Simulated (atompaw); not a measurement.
# Building the PAW (atompaw) potential for nitrogen (PBE, scalar-relativistic).

```
Element                 : N (Z = 7)
Generator               : atompaw 4.2.0.5
Type                    : PAW
Functional              : PBE
Relativity              : scalar-relativistic
Frozen core             : [He]
Valence charge          : 5
Reference configuration : 2s2 2p0 (charge +3)
Partial waves           : 2s (bound): rc 1.50 bohr; 2s channel at -4.3 Ry: rc 1.50 bohr; 2p (bound, empty): rc 1.50 bohr; 2p channel at -1.2 Ry: rc 1.50 bohr; 3d channel at 0.45 Ry: rc 1.45 bohr
Local potential         : troulliermartins scheme with l = 3 at 0 Ry, radius 1.25 bohr
Core correction         : smooth core density matched at 0.80 bohr
Augmentation charge     : sinc compensation charge, radius 1.50 bohr; PAW radius 1.50 bohr; waves and projectors: custom rrkj vanderbiltortho
```

All-electron outer shells of the reference configuration (PBE, scalar-relativistic, ld1.x):

| shell | level (eV) | outermost node (bohr) | outermost maximum (bohr) |
| --- | --- | --- | --- |
| 2s | -68.13 | 0.31 | 0.92 |
| 2p | -57.08 | – | 0.81 |

Problem. Does the generator finish with these settings?

Solution. Yes, a potential is produced.

Problem. Estimate the cutoffs (Ry, on a coarse ladder) from which the occupation-weighted sum of valence levels, in a spherical-Bessel basis at the reference potential, stays within 10 and 1 mRy of its value at 400 Ry.

Solution. 18 Ry and 25 Ry. The cutoffs count occupied waves only; the empty 2p level needs 30 Ry at the loose tolerance.

Problem. Does the potential have ghost states?

Solution. No extra level below or beside the all-electron valence levels (s, p, d, f tested).

Problem. Is the overlap operator S = 1 + Σ q|β⟩⟨β| positive definite (Bessel basis up to 400 Ry)?

Solution. Yes: its lowest eigenvalue is 0.39 (p channel).

Run time: the atompaw run behind this took 0.77 s of wall time on one thread (processor not recorded).
